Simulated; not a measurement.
The multiplicity was assumed; other spin states weren't computed.

Level of theory: B3LYP-D3(BJ)/def2-SVP. No frequencies were computed at this level.

Input:
```yaml
crystal:
  periodic: [false, false, false]
  atoms:
    - { symbol: As, position_ang: [1.448213, 1.435795, 1.432692] }
    - { symbol: As, position_ang: [1.429787, -1.44411, -1.442902] }
    - { symbol: As, position_ang: [-1.440297, 1.441105, -1.434297] }
    - { symbol: As, position_ang: [-1.436902, -1.43389, 1.445308] }
    - { symbol: Se, position_ang: [2.7322, -0.003314, -0.01461] }
    - { symbol: Se, position_ang: [0.001914, 2.7333, 0.003795] }
    - { symbol: Se, position_ang: [0.00731, 0.005005, 2.7321] }
    - { symbol: Se, position_ang: [-2.7328, -0.001386, 0.00191] }
    - { symbol: Se, position_ang: [-0.001414, -2.7324, 0.008305] }
    - { symbol: Se, position_ang: [-0.00791, -0.000005, -2.7323] }
basis:
  gaussian: { orbitals: def2-svp }
hamiltonian:
  xc: b3lyp
  dispersion: d3bj
relax:
  max_steps: 150
```

Output:

```
Functional definition: B3LYP
3286 factors; integrals over basis functions are off by at most 2.0e-4 eV
mean field evaluation 1: about -635399.8405 eV, gradient 3.1e1 eV
mean field evaluation 2: about -635397.0261 eV, gradient 4.6e1 eV
mean field evaluation 4: about -635401.9792 eV, gradient 8.5e-1 eV
mean field evaluation 8: about -635401.9888 eV, gradient 9.8e-2 eV
mean field evaluation 16: about -635401.9888 eV, gradient 7.2e-5 eV
mean field -635401.98880423 eV, -23350.5923976185 hartree, gradient 7.2e-5 eV, S^2 0.000000; 0 other end points of the search recorded, 0 dependent functions left out
reference -635401.98911007 eV, -23350.5924088581 hartree; 168, 168 occupied and 152, 152 virtual orbitals, 3286 factors
relax step   1: F+E_penalty+E_count = -635404.26388601 eV  Δ(F+E_penalty+E_count) = +0.000e0 eV  max|allowed force component| = 1.854e-1 eV/Å  Δτ_max = 0.0000 Å  (29 SCF iters, accepted)
these checks for a lower state are left out or cut short: starts, cluster_reference, orbital_swaps, neighbouring_geometries, increment
3286 factors; integrals over basis functions are off by at most 1.8e-4 eV
mean field -635401.88006647 eV, -23350.5884015794 hartree, gradient 2.7e-5 eV, S^2 0.000000; 0 other end points of the search recorded, 0 dependent functions left out
reference -635401.88037363 eV, -23350.5884128676 hartree; 168, 168 occupied and 152, 152 virtual orbitals, 3286 factors
relax step   2: F+E_penalty+E_count = -635404.17185029 eV  Δ(F+E_penalty+E_count) = +9.204e-2 eV  max|allowed force component| = 4.227e-1 eV/Å  Δτ_max = 0.0702 Å  (31 SCF iters, rejected (line search))
these checks for a lower state are left out or cut short: starts, cluster_reference, orbital_swaps, neighbouring_geometries, increment
3286 factors; integrals over basis functions are off by at most 1.9e-4 eV
mean field -635401.98706890 eV, -23350.5923338465 hartree, gradient 1.9e-5 eV, S^2 0.000000; 0 other end points of the search recorded, 0 dependent functions left out
reference -635401.98737462 eV, -23350.5923450814 hartree; 168, 168 occupied and 152, 152 virtual orbitals, 3286 factors
relax step   3: F+E_penalty+E_count = -635404.27804995 eV  Δ(F+E_penalty+E_count) = -1.416e-2 eV  max|allowed force component| = 4.063e-3 eV/Å  Δτ_max = 0.0231 Å  (33 SCF iters, accepted)
3286 factors; integrals over basis functions are off by at most 1.9e-4 eV
mean field evaluation 32: about -635401.9823 eV, gradient 1.1e-1 eV
mean field -635401.98706890 eV, -23350.5923338465 hartree, gradient 1.9e-5 eV, S^2 0.000000; 1 other end points of the search recorded, 0 dependent functions left out
reference -635401.98737462 eV, -23350.5923450814 hartree; 168, 168 occupied and 152, 152 virtual orbitals, 3286 factors
Total energy: -635404.27835566 eV, -23350.6765370818 hartree
Atom 0 at     1.433124     1.424202     1.419611 Å, force     0.001361     0.003983     0.002955 eV/Å
Atom 1 at     1.418191    -1.429414    -1.429339 Å, force     0.004063    -0.001679    -0.002475 eV/Å
Atom 2 at    -1.427881     1.427075    -1.421884 Å, force    -0.003466     0.001796    -0.003282 eV/Å
Atom 3 at    -1.423352    -1.421909     1.431684 Å, force    -0.002158    -0.003651     0.002385 eV/Å
Atom 4 at     2.732573    -0.003402    -0.010768 Å, force    -0.003327    -0.000202     0.002241 eV/Å
Atom 5 at     0.002707     2.732630    -0.000029 Å, force     0.000917    -0.003536    -0.002351 eV/Å
Atom 6 at     0.008280     0.003260     2.732559 Å, force     0.000544    -0.001186    -0.003333 eV/Å
Atom 7 at    -2.732588     0.001669     0.006138 Å, force     0.003497     0.002049     0.002810 eV/Å
Atom 8 at    -0.002474    -2.732590     0.004593 Å, force    -0.001101     0.003390    -0.002366 eV/Å
Atom 9 at    -0.008480    -0.001421    -2.732566 Å, force    -0.000331    -0.000963     0.003417 eV/Å
Dipole moment:     0.000017    -0.000039     0.000037 e Å
```

Cost: about 5 core-minutes (a rough figure).
